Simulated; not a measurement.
CH$_{9}$BSiSn, SMILES `[BH2][SnH]([CH3])[SiH3]`. Charge 0, multiplicity 1. Correlated methods include outer-core shells of Sn, which these sets cover unevenly. Sn takes the def2 core potential.

```xyz
13

B     1.945   -0.449   -1.252
Sn   -0.035   -0.653   -0.231
C    -1.634    0.390   -1.225
Si    0.207    0.354    2.128
H     2.205    0.525   -1.893
H     2.792   -1.282   -1.123
H    -0.505   -2.291   -0.032
H    -2.547    0.320   -0.635
H    -1.368    1.439   -1.349
H    -1.811   -0.050   -2.206
H    -1.079    0.243    2.870
H     0.566    1.796    2.037
H     1.264   -0.341    2.911
```

Task: Give the diagnostics of a CCSD(T)/def2-TZVPP run (frozen core). (Estimate.)

Result: the program gave: T1 = 0.0127, largest single amplitude 0.024, largest double 0.027, (T) share of the correlation energy 3.2 %, 10 CCSD cycles. The RHF solution is stable towards an unrestricted one. T1 lies under the customary mark of 0.02 for closed shells.
